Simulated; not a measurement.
`[NH2][Y]([NH2])[Cl]` + HCl → `[NH2][Y]([Cl])[Cl]` + NH₃ at 500 K and 1 bar (ligand exchange at a Y–N bond).

Computed with an electronic-structure code on PBE0-D4/def2-TZVP structures; ΔE is electronic, products minus reactants. CCSD(T)/CBS adds triple-zeta CCSD(T) − MP2 to the extrapolated MP2 energy (def2 sets, frozen cores). This one scheme is used for every species. Elements past krypton have def2 core potentials. For Y outer-core shells are correlated without core-valence functions, which leaves a few kJ/mol of doubt a bond. One conformer a species, not always the lowest.

```csv
species,CCSD(T)/CBS energy (Eh),H − E (kJ/mol),S (J/(mol·K))
`[NH2][Y]([NH2])[Cl]`,-610.00739,176.3,424.6
HCl,-460.38127,32.5,201.9
`[NH2][Y]([Cl])[Cl]`,-1013.93151,109.7,412.5
NH₃,-56.50880,108.2,211.8
```

H − E and S are ideal-gas, rigid-rotor, harmonic terms from PBE0-D4/def2-TZVP, for one conformer and one mirror image of each species. 1 Eh = 2625.50 kJ/mol, R = 8.31446 J/(mol·K).

Task: By hand: ΔE, ΔH, ΔS and ΔG.

Result: ΔE = (-1013.93151) + (-56.50880) − (-610.00739) − (-460.38127) = -0.05165 Eh = -135.6 kJ/mol. Δ(H − E) = 109.7 + 108.2 − 176.3 − 32.5 = 9.1, so ΔH = -126.5 kJ/mol. ΔS = 412.5 + 211.8 − 424.6 − 201.9 = -2.2 J/(mol·K). ΔG = -126.5 − 500 × (-2.2)/1000 = -125.4 kJ/mol.

Task: By hand: the equilibrium constant, and the temperature at which ΔG would vanish if ΔH and ΔS stayed fixed.

Result: log₁₀ K = −ΔG/(RT ln 10) = 13.1. ΔG = 0 at ΔH/ΔS = 57500 K, far beyond where these terms or the molecules hold.

The number of gas molecules stays the same, so ΔS is small and ΔH decides. A doubt of 5 kJ/mol in ΔE shifts log₁₀ K by 0.5 here. Other conformers and mirror images would add mixing entropy, several J/(mol·K) or more a flexible species. Modes under 60 cm⁻¹, often nearly free rotors, make the harmonic entropy too high. These are equilibria of isolated gas molecules and say nothing of rates. Largest T1 diagnostic: 0.011 (customary marks: 0.02 for closed shells, 0.045 for open ones).

Wall times of runs on species here (2 to 8 atoms): PBE0-D4/def2-TZVP relaxation (4 runs), 0.65 to 21 s each; PBE0-D4/def2-TZVP vibrational analysis (4 runs), 1.5 to 74 s each. They ran on 2 to 4 threads of AMD EPYC 7R13 or Arm Neoverse V1 (where recorded). Some hosts were shared, and the program was a development build.
